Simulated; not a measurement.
Reactions of `C[CH2][Cd][NH2]`.

Calculated with an electronic-structure code (gas phase, PBE0-D4/def2-TZVP geometries, no zero-point term in ΔE). CCSD(T)/CBS adds triple-zeta CCSD(T) − MP2 to the extrapolated MP2 energy (def2 sets, frozen cores). This one scheme is used for every species, atoms too. Open shells (•) are unrestricted, without spin–orbit coupling. Spin–orbit coupling would lower the free atoms: a little for C. def2 core potentials past Kr. For Cd outer-core shells are correlated without core-valence functions, so the limit isn't a true one: a few kJ/mol of doubt a bond, and 10 to 20 or more in all where bonds break to atoms. One conformer a species, not always the lowest.

(1) Order these by ΔE at CCSD(T)/CBS, lowest first. (Best estimate.)
A. `C[CH2][Cd][NH2]` + H–F → `C[CH2][Cd][F]` + NH₃
B. `C[CH2][Cd][NH2]` + `ClCC(Cl)Cl` → `[NH2][Cd][Cl]` + `CCC(Cl)CCl`
C. `C[CH2][Cd][NH2]` + HCl → `C[CH2][Cd][Cl]` + NH₃
D. `C[CH2][Cd][NH2]` + `C=C(N)N` → `C=C(N)NC` + `[CH3][Cd][NH2]`
E. `C[CH2][Cd][NH2]` → 2 C• + Cd (atom) + 7 H• + N•
F. `C[CH2][Cd][NH2]` + `CC(C)CO` → `[CH3][Cd][NH2]` + `CCC(C)CO`
G. `C[CH2][Cd][NH2]` + CH₃SH → `C[S][Cd][NH2]` + `CC`
H. `C[CH2][Cd][NH2]` + `[OH][Al]([F])[CH2][SiH3]` → `C[CH2][Cd][F]` + `[NH2][Al]([OH])[CH2][SiH3]`

Largest T1 diagnostic: 0.015, for Cd (atom).

## Answers

(1) B (-2.14 eV), C (-1.52 eV), G (-1.16 eV), A (-0.66 eV), F (-0.18 eV), D (+0.17 eV), H (+0.36 eV), E (+37.45 eV).

Wall-clock times of runs on species here (2 to 18 atoms): PBE0-D4/def2-TZVP relaxation (19 runs), 0.65 to 64 s each on 2 to 4 threads, plus one NVIDIA H100 GPU for 2 of the runs; PBE0-D4/def2-TZVP vibrational analysis (14 runs), 1.2 s to 3.4 min each on 2 to 4 threads. They ran on various AMD EPYC, Arm Neoverse and Intel Xeon processors (where recorded). Some hosts and some GPUs were shared, and the program was a development build.
